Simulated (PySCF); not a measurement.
Computed with PySCF with PBE-D3(BJ)/def2-TZVP // PBE0-D3(BJ)/def2-TZVP. All species are isolated molecules in the gas phase. Excitations are Tamm–Dancoff values on a coarser integration grid. The basis has no diffuse functions, so Rydberg states are missing or too high.

Reference species (SMILES): `[SiH2]1C[Si@H]1[SiH3]` (neutral, multiplicity 1).

| Item | Result |
|---|---|
| LUMO | -1.29 eV |
| S1–T1 gap (TDA) | 0.97 eV |

Changed species: `C=[Si]([SiH3])[SiH3]`.

Question: What does the change do to the LUMO and S1–T1 gap (TDA)?

Answer: the LUMO decreases by 1.22 eV, to -2.51 eV; the S1–T1 gap (TDA) increases by 1.11 eV, to 2.08 eV.
